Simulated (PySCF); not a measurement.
Si2GeH6O3

The system: Si2GeH6O3, a small molecule; neutral, singlet. The structure was relaxed in the gas phase by PBE0-D3(BJ)/def2-SVP. No frequency run checks that it is a minimum.

SMILES: O1[SiH2][O][GeH2][O][SiH2]1

Coordinates in Å:
```
O1      0.703    0.579   -1.327
Si2    -0.616   -0.386   -1.616
O3     -1.213   -0.917   -0.159
Si4    -0.783   -0.697    1.432
O5      0.533    0.312    1.487
Ge6     1.452    1.106    0.193
H7     -1.668    0.401   -2.313
H8     -0.201   -1.559   -2.431
H9     -0.427   -2.012    2.029
H10    -1.919   -0.072    2.161
H11     1.281    2.623    0.329
H12     2.896    0.596    0.230
```

Shieldings: GIAO PBE0/pcSseg-1. Shifts are against computed references at the same level: H TMS (σ 31.27 ppm), Si TMS (σ 352.0 ppm). Core levels by delta-SCF with SCAN, pcX-2 on the ionised atom and pcseg-1 elsewhere, spin-free X2C (2p3/2 is the spin-free 2p value less a third of a first-order spin-orbit splitting); from the vacuum level, for chosen atoms.

(1) Give the shieldings and core levels atom by atom.

(2) Which of O3, O5 holds its core electrons tightest, and by how much against the loosest?

(3) By CAM-B3LYP/def2-SVPD (TDDFT singlets, Tamm-Dancoff triplets, ionisation by delta-SCF), where does absorption start, and what does vertical ionisation take?

## Answers

(1) 
```csv
atoms,bonded to,σ (ppm),δ (ppm),core level (eV)
O1 O5,1 Ge + 1 Si,260.0,-,1s 537.66
Si2 Si4,2 O + 2 H,384.2,-32.2,2p3/2 107.96
O3,2 Si,246.3,-,1s 537.92
Ge6,2 O + 2 H,1349.7,-,-
H7 H10,1 Si,26.02,5.25,-
H8 H9,1 Si,26.02,5.25,-
H11,1 Ge,25.49,5.78,-
H12,1 Ge,25.52,5.75,-
```

Values are those of this one static structure; atoms that internal rotation interchanges would show their mean in an NMR spectrum.

(2) O3 (bonded to 2 Si), by 0.25 eV over O5 (bonded to 1 Ge + 1 Si).

(3) The first singlet with intensity lies at 7.31 eV (f 0.003); what lies below it is dark. The lowest singlet lies at 7.29 eV (f 0.000), the strongest of the first 6 at 7.45 eV (f 0.038), the lowest triplet at 6.92 eV; vertical ionisation takes 10.43 eV.

Shieldings and excitations lack spin-orbit coupling, which matters at and next to atoms heavier than Zn.

Timing: 3 timed runs behind this (inputs of 12 atoms) needed 23 s to 2.9 min of wall time each, on one thread of Arm Neoverse V2. Among them: PBE0/pcSseg-1 NMR shielding, 23 s; TDDFT CAM-B3LYP/def2-SVPD, 2.9 min. This isn't a like-for-like benchmark. The hosts were shared with other jobs, which can slow a run.
